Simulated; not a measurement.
Neutral meitnerium, configuration [Rn] 5f14 6d9 (a chosen configuration; the ground configuration is not known). Method: scalar-relativistic Kohn-Sham, PBE, spin-polarised, spherical densities, point nucleus; open shells are filled with parallel spins first (spin-orbit coupling, left out, can overturn this in heavy ions); computed with a radial shooting solver on a logarithmic mesh with Libxc functionals.

X-ray form factor f0, the Fourier transform of the density (f0(0) = 109):

sin(theta)/lambda (1/angstrom)  f0 (electrons)
0.05                                   107.576
0.1                                    103.855
0.15                                    98.916
0.2                                     93.604
0.25                                    88.365
0.3                                     83.394
0.4                                     74.472
0.5                                     66.901
0.6                                     60.507
0.8                                     50.477
1                                       43.152
1.25                                    36.524
1.5                                     31.524
2                                       23.709

Cost: the calculation behind this needed 0.53 s (wall time) on one thread (processor not recorded).
